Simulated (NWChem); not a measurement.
Molecule: CH₈InP; SMILES of its parts P.[CH3][InH2]

```xyz
11

In    -0.3432     0.6064     0.0000
H     -1.2383     0.5799     1.5130
H     -1.2352     0.5781    -1.5151
C      1.7726     1.1930     0.0001
H      1.8389     2.2999     0.0009
H      2.2909     0.8185    -0.9041
H      2.2921     0.8173     0.9031
P      0.1052    -2.2116     0.0001
H      0.8171    -2.8367     1.0743
H      0.8399    -2.8313    -1.0620
H     -1.0004    -3.1214    -0.0141
```
Atoms are numbered in this order, from 1.

Program: NWChem. The geometry was optimised at PBE-D3(BJ)/def2-SVP. Not confirmed as a minimum by frequencies. def2 effective core potentials on In; no spin-orbit coupling. Level r2SCAN/def2-SVP: energy and gradient on several grids; changes count from the extra-fine grid, which is no exact limit either.

```json
[
 {"grid": "xcoarse", "size of the energy change (μHa)": "1000", "largest change of a gradient component (μHa/bohr)": "20000", "time, medium = 1 (rough)": "about 1"},
 {"grid": "coarse", "size of the energy change (μHa)": "600", "largest change of a gradient component (μHa/bohr)": "2000", "time, medium = 1 (rough)": "about 1"},
 {"grid": "medium", "size of the energy change (μHa)": "80", "largest change of a gradient component (μHa/bohr)": "300", "time, medium = 1 (rough)": "about 1"},
 {"grid": "fine", "size of the energy change (μHa)": "10", "largest change of a gradient component (μHa/bohr)": "90", "time, medium = 1 (rough)": "about 1"},
 {"grid": "xfine", "size of the energy change (μHa)": "< 10", "largest change of a gradient component (μHa/bohr)": "< 30", "time, medium = 1 (rough)": "3"}
]
```
